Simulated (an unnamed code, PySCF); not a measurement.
Species: C3H2O (charge 0, singlet). 
Geometry from a B3LYP-D3(BJ)/def2-TZVP (unnamed code) optimisation:
```
C
C 1 1.2916
O 2 1.1666 1 170.49
C 1 1.3200 2 149.68 3 180.00
H 4 1.0867 1 121.51 2 180.00
H 4 1.0886 5 115.78 1 -180.00
```

Quantity: atomisation energy (electronic, to ground-state atoms), in eV. Valence correlation only, unless marked. UHF or UKS for open shells. Spin-orbit coupling is left out. No relativistic terms. The coupled-cluster limit lacks core correlation, which all-electron functionals hold. Basis-set limits of correlation are two-point, X^-3; Hartree-Fock from the larger set. The bracket is a focal-point correction in the basis named.

```
level                         program  atomisation energy (eV)
---------------------  --------------  -----------------------
HF-D3(BJ)/def2-TZVPD    PySCF + dftd3                    20.43
PBE-D3(BJ)/def2-TZVPD  unnamed + dftd3                    30.49
BLYP-D4/def2-TZVPD    unnamed + dftd4                    29.48
TPSS/def2-TZVPD                 PySCF                    29.13
```

### Question
What does RI-MP2/CBS(aug-cc-pVTZ,aug-cc-pVQZ)+[CCSD(T)-MP2]/aug-cc-pVTZ (unnamed code) give?

### Answer
28.67 eV, so TPSS/def2-TZVPD differs from it by 0.46 eV.
